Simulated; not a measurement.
Geometry (Å), basis STO-3G:
```xyz
9

C     -0.35736    -1.44616    -0.18651
C     -1.28925    -0.37269    -0.07773
C     -0.89589     0.93962     0.09323
N      0.39377     1.30026     0.16949
C      1.23866     0.26872     0.06370
N      0.96424    -1.01956    -0.10136
H     -2.35675    -0.58826    -0.13066
H     -1.62454     1.75174     0.17495
H      2.29829     0.53466     0.12262
```

Output of a run of the program:

```
Functional definition: PBE0
integrals: 0.01 GiB planned
471 factors; integrals over basis functions are off by at most 3.9e-5 eV
0.09 GiB of the device are held for the grids
0.08 GiB of device memory are held for the factors and their scratch space
mean field: 0.09 GiB planned
mean field evaluation 1: about -7069.9531 eV, gradient 3.0e1 eV
mean field evaluation 2: about -7067.1264 eV, gradient 4.4e1 eV
mean field evaluation 4: about -7072.9707 eV, gradient 2.4e0 eV
mean field evaluation 8: about -7072.9424 eV, gradient 1.2e-1 eV
mean field evaluation 16: about -7072.9424 eV, gradient 2.8e-5 eV
mean field -7072.94244664 eV, -259.9258407015 hartree, gradient 2.8e-5 eV, S^2 0.000000; 0 other end points of the search recorded, 0 dependent functions left out
reference -7072.94245965 eV, -259.9258411794 hartree; 21, 21 occupied and 12, 12 virtual orbitals, 471 factors
Total energy: -7072.94245965 eV, -259.9258411794 hartree
```

### Question
Write an input that produces this run.

### Answer
This is not unique; one that fits is 
Input:
```yaml
crystal:
  periodic: [false, false, false]
  atoms:
    - {symbol: C, position_ang: [-0.35735550, -1.44615706, -0.18651314]}
    - {symbol: C, position_ang: [-1.28924847, -0.37269060, -0.07772658]}
    - {symbol: C, position_ang: [-0.89589406, 0.93961508, 0.09323489]}
    - {symbol: N, position_ang: [0.39376707, 1.30026323, 0.16949229]}
    - {symbol: C, position_ang: [1.23866182, 0.26872348, 0.06370097]}
    - {symbol: N, position_ang: [0.96423598, -1.01956099, -0.10136299]}
    - {symbol: H, position_ang: [-2.35674878, -0.58826211, -0.13065725]}
    - {symbol: H, position_ang: [-1.62454405, 1.75173715, 0.17495091]}
    - {symbol: H, position_ang: [2.29828874, 0.53466387, 0.12262437]}
basis:
  gaussian:
    orbitals: STO-3G
hamiltonian:
  xc: {name: PBE0}
total_charge: -1
```
